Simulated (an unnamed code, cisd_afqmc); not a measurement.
System: SO₃, charge 0, singlet. SO3 (sulfur trioxide, SMILES O=S(=O)=O).
B3LYP-D3(BJ)/def2-TZVP minimum from the unnamed code:
```
S
O 1 1.4266
O 1 1.4266 2 120.00
O 1 1.4266 2 120.00 3 180.00
```

Atomisation energy term by term, kcal/mol (programs: unnamed code, cisd_afqmc). Open shells are spin-unrestricted; no spin-orbit coupling. Correlated methods leave the cores frozen. Rows without X2C or -DK are non-relativistic. The Monte Carlo rows (phaseless AFQMC, CISD trial, step 0.005/hartree) carry one-sigma bars that omit the constraint's bias. Outlying blocks are dropped, and bars are widened where a walk drifts. Over all cases where full CI ran beside it in this data, AFQMC minus full CI had a median of +0.1 mEh and passed +0.4 mEh in a tenth of the cases. CBS(X,Y): correlation extrapolated as X^-3, Hartree-Fock from the larger set (Q,5: extrapolated as (X+1)exp(-9√X)). A bracket is a step between two methods taken in the basis named. 'core' is core correlation in cc-pwCVTZ (1s frozen past Ne), 'X2C' scalar relativity in cc-pVTZ-DK, both at CCSD(T).

```csv
term,basis,kcal/mol
Hartree-Fock,"CBS(cc-pV(Q+d)Z,cc-pV(5+d)Z)",142.21
CCSD correlation,"CBS(cc-pV(Q+d)Z,cc-pV(5+d)Z)",182.23
(T),"CBS(cc-pV(Q+d)Z,cc-pV(5+d)Z)",20.87
CCSDT(Q) - CCSD(T),cc-pV(D+d)Z,1.86
core correlation,cc-pwCVTZ,1.33
scalar relativity,"X2C, cc-pVTZ-DK",-1.68
minus zero-point energy,"B3LYP-D3(BJ)/def2-TZVP, harmonic",-7.74
sum: D0,,339.1
```

The step beyond CCSD(T) by other levels: AFQMC/CISD in cc-pV(T+d)Z 1.56 ± 0.27; AFQMC/CISD in cc-pV(Q+d)Z 0.84 ± 0.27 kcal/mol.
